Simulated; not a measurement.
Rn+, 85 electrons, occupied as [Hg] 6p5. Method: scalar-relativistic Kohn-Sham, r2SCAN, spin-polarised, spherical densities, finite nucleus; open shells are filled with parallel spins first (spin-orbit coupling, left out, can overturn this in heavy ions); meta-GGA in the generalised Kohn-Sham scheme; Fermi nuclear charge, rms radius 5.6915 fm; computed with a radial shooting solver on a logarithmic mesh with Libxc functionals.

Normalised radial functions P(r) = r R(r), r in bohr:

```
   r/bohr * 5p down, o 6s up (the largest magnitude, 1.2, reaches the edge; | marks zero, & curves that meet)
 0.003062                             |*o
 0.004117                             |*o
  0.00558                             |*o
 0.007502                             | &
  0.01017                             | o*
  0.01378                             |o  *
  0.01853                             o     *
  0.02511                           o |       *
  0.03376                          o  |       *
  0.04575                          o  |     *
    0.062                            o|*
  0.08336                       *     | o
    0.113                  *          |    o
   0.1519                     *       |  o
   0.2059                          o  |   *
    0.279                      o      |               *
   0.3751                           o |          *
   0.5084                    *        |       o
   0.6835   *                         |         o
   0.9263  *                         o|
    1.245             *o              |
    1.688         o              *    |
    2.287              o             *|
    3.075                      o      *
    4.168                           o *
    5.604                             &
    7.595                             &
```

5p down: eigenvalue -140.10 eV, 3 radial nodes at r = 0.0652, 0.187, 0.450 bohr, <r> = 0.872 bohr, 90 % of the charge inside 1.25 bohr. 6s up: eigenvalue -31.822 eV, 5 radial nodes at r = 0.0173, 0.0702, 0.180, 0.402, 0.907 bohr, <r> = 1.85 bohr, 90 % of the charge inside 2.67 bohr.

Time and hardware: the calculation behind this took 0.2 s on one thread (processor not recorded).
